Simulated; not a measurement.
Basis sets compared for trans-Cu(MeOH)2(tfac)2 (C₁₂H₁₆CuF₆O₆). Charge 0, multiplicity 2. Geometry r2SCAN-D4/def2-SVP. The program on 2 threads of AMD EPYC 7R13 on a shared host and a share (18 GiB) of an NVIDIA H100 80GB HBM3; times are rough, and most runs start from earlier orbitals.

```xyz
41

C    -2.226   -0.634   -1.922
C     1.036    0.328    3.199
C     1.328    2.446   -1.327
C     1.250    3.938   -1.519
C     2.178    1.684   -2.166
C     2.340    0.305   -2.025
C     3.272   -0.432   -2.997
C    -0.831   -2.355    1.130
C    -0.754   -3.848    1.317
C    -1.883   -1.632    1.751
C    -2.029   -0.251    1.611
C    -3.195    0.445    2.327
Cu    0.317    0.058   -0.030
F     3.876    0.384   -3.874
F     2.562   -1.331   -3.701
F     4.224   -1.093   -2.330
F    -3.994   -0.405    2.989
F    -3.949    1.112    1.444
F    -2.719    1.332    3.216
O    -0.851   -0.311   -2.027
O     1.458    0.721    1.906
O     0.605    1.971   -0.403
O     1.799   -0.480   -1.197
O     0.066   -1.842    0.403
O    -1.309    0.562    0.967
H    -0.354   -1.100   -2.289
H    -2.674   -0.849   -2.909
H    -2.731    0.242   -1.491
H    -2.406   -1.495   -1.251
H     1.183    1.637    1.750
H     1.633    0.817    3.991
H     1.189   -0.759    3.278
H    -0.033    0.546    3.377
H     1.927    4.303   -2.300
H     1.481    4.438   -0.565
H     0.213    4.208   -1.773
H     2.741    2.196   -2.946
H    -1.516   -4.231    2.009
H     0.252   -4.113    1.682
H    -0.870   -4.339    0.337
H    -2.608   -2.174    2.359
```

Single mean-field runs in def2-SVP, def2-TZVP are fitted with def2-universal-jkfit.

Binding counts from free atoms (C triplet, Cu doublet, F doublet, O triplet, H doublet) in the same basis, without a counterpoise term.

```
           level  functions  energy (Eh)  HOMO (eV)  LUMO (eV)  binding per atom (eV)  wall time
 PBE-D4/def2-SVP        447   -3154.7358      -4.89      -3.89                   4.67      7.5 s
PBE0-D4/def2-SVP        447   -3154.7651      -6.82      -2.46                   4.51      8.5 s
```

Task: Estimate the rows for PBE-D4/def2-TZVP (with forces), PBE0-D4/def2-TZVP.

Result: 
```
                         level  functions  energy (Eh)  HOMO (eV)  LUMO (eV)  binding per atom (eV)  wall time
PBE-D4/def2-TZVP (with forces)        885   -3156.7310      -5.09      -4.03                   4.56       15 s
             PBE0-D4/def2-TZVP        885   -3156.7444      -6.94      -2.39                   4.41       13 s
```
